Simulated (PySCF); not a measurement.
## Radial density of Th⁸¹⁺ (thorium, charge +81)

BP86, [He] 2s2 2p5, 2P determinant. Computed with PySCF 2.14 in an even-tempered Gaussian basis (17 s from 66 bohr⁻², ratio 2.2; 10 p from 86 bohr⁻², ratio 2.2; 5 d from 330 bohr⁻², ratio 2.4; 5 f from 500 bohr⁻², ratio 2.4; 4 g from 750 bohr⁻², ratio 2.4), with the non-relativistic Hamiltonian (point nucleus).

| r (bohr) | 4πr²ρ (e/bohr) | 4πr²(ρα − ρβ) |
| --- | --- | --- |
| 0.000287 | 0.5056 | 0.0000 |
| 0.000483 | 1.381 | 0.0000 |
| 0.000813 | 3.681 | 0.0000 |
| 0.00137 | 9.426 | 0.0003 |
| 0.00230 | 22.54 | 0.0041 |
| 0.00387 | 48.10 | 0.0325 |
| 0.00651 | 84.88 | 0.2127 |
| 0.0109 | 110.4 | 1.1584 |
| 0.0184 | 97.15 | 4.7962 |
| 0.0310 | 90.88 | 12.7480 |
| 0.0521 | 113.5 | 16.2642 |
| 0.0876 | 49.94 | 6.0985 |
| 0.147 | 2.684 | 0.2947 |
| 0.248 | 0.005358 | 0.0005 |

A non-relativistic calculation at this Z misses sizeable relativistic shifts. Spin-orbit coupling, absent here, splits the open shell strongly.
